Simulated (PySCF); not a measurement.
## Orbital picture of AsAt⁺

MN15 at R = 2.487 Å; basis As def2-SVP, At def2-SVP with ECP60; scalar-relativistic core potentials; PySCF 2.14. State: ²Π (doublet), unpaired electrons π ↑. Only the outer orbitals are listed, counted within each symmetry, core potentials removing the inner ones.

```
spin  orbital  occ.  ε (eV)  on As (%)            main shells (%)
   α      10σ     1  -29.55         11                    89 At s
   α      11σ     1  -23.47         84            84 As s, 8 At s
   α      12σ     1  -16.07         50           49 At p, 41 As p
   α       6π     1  -15.37         45           55 At p, 44 As p
   α       6π     1  -14.93         36           63 At p, 35 As p
   α       7π     1  -12.98         55           55 As p, 44 At p
   α       7π     0  -10.20         63           63 As p, 36 At p
   α      13σ     0   -7.08         55           54 As p, 42 At p
   α      14σ     0   -0.77         80  69 As s, 13 At s, 10 At d
   β      10σ     1  -29.60          8                    91 At s
   β      11σ     1  -22.35         83           82 As s, 10 At p
   β      12σ     1  -15.74         47  52 At p, 36 As p, 11 As s
   β       6π     1  -15.06         15           84 At p, 14 As p
   β       6π     1  -14.53         12           87 At p, 11 As p
   β       7π     0   -9.49         84           84 As p, 15 At p
   β       7π     0   -8.59         86           86 As p, 12 At p
   β      13σ     0   -6.77         60           58 As p, 37 At p
```

Which are the highest filled and the lowest empty level, where do they sit, and how wide is the gap?

Highest filled α 7π at -12.98 eV (in %: 55 As p, 44 At p); lowest empty α 7π at -10.20 eV (in %: 63 As p, 36 At p); the gap at MN15 is 2.78 eV. Both belong to one degenerate shell, split only by its one-sided filling, so this is no excitation gap.

| Property | Result |
| --- | --- |
| bond order (Mayer) | 1.91 |
| ⟨S²⟩ | 0.814 |
| charge on As (Mulliken, basis-dependent) | 0.54 |
| charge on As (Löwdin, basis-dependent) | 0.48 |
| dipole moment (positive dipole points towards At; it is taken about the centre of mass and depends on that origin) | -2.66 D |

These are scalar-relativistic numbers at best; spin–orbit coupling would shift them, the dissociation energy most. The state was picked by a PBE0 search and need not be the measured ground state.
